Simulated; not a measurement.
BH9Si2Sn (`[BH2][SnH2][SiH2][SiH3]`). Total charge 0; spin multiplicity 1. Sn: def2 effective core potential.

Z-matrix (Å, degrees):
```
Sn
Si 1 2.578
B 1 2.234 2 106.7
H 1 1.711 2 107.1 3 -121.3
H 1 1.710 2 108.3 3 122.9
Si 2 2.335 1 109.5 3 52.6
H 2 1.490 1 109.1 3 -67.1
H 2 1.489 1 110.0 3 174.4
H 3 1.194 1 120.4 2 -86.5
H 3 1.194 1 120.9 2 89.6
H 6 1.488 2 109.9 1 59.4
H 6 1.489 2 108.8 1 -59.0
H 6 1.488 2 112.3 1 -179.3
```

List the harmonic frequencies (cm⁻¹, unscaled) at PBE0-D4/def2-TZVP. (Best estimate.)

The program gave: 23, 64, 87, 105, 121, 283, 302, 330, 421, 434, 449, 503, 527, 559, 660, 671, 687, 720, 872, 877, 917, 938, 939, 1151, 1920, 1921, 2199, 2208, 2211, 2221, 2225, 2593, 2693.

Is this a minimum?

Yes, all 33 modes are real.

Give the ideal-gas thermochemistry at 298.15 K and 1 bar (rigid rotor, harmonic oscillator; point group C1, symmetry number 1).

Zero-point energy 196.4 kJ/mol; H(298) − E = 225.5 kJ/mol; entropy 427.2 J/(mol·K), of which translation 174.6, rotation 121.2, vibration 131.3; G(298) − E = 98.2 kJ/mol. Modes under 100 cm⁻¹ are hindered rotations or soft bends, so the harmonic entropy is rough.

Wall times of runs on this molecule (13 atoms): PBE0-D4/def2-TZVP relaxation, 22 s; PBE0-D4/def2-TZVP vibrational analysis, 3.2 min. They ran on 4 threads (processor not recorded). The program was a development build.
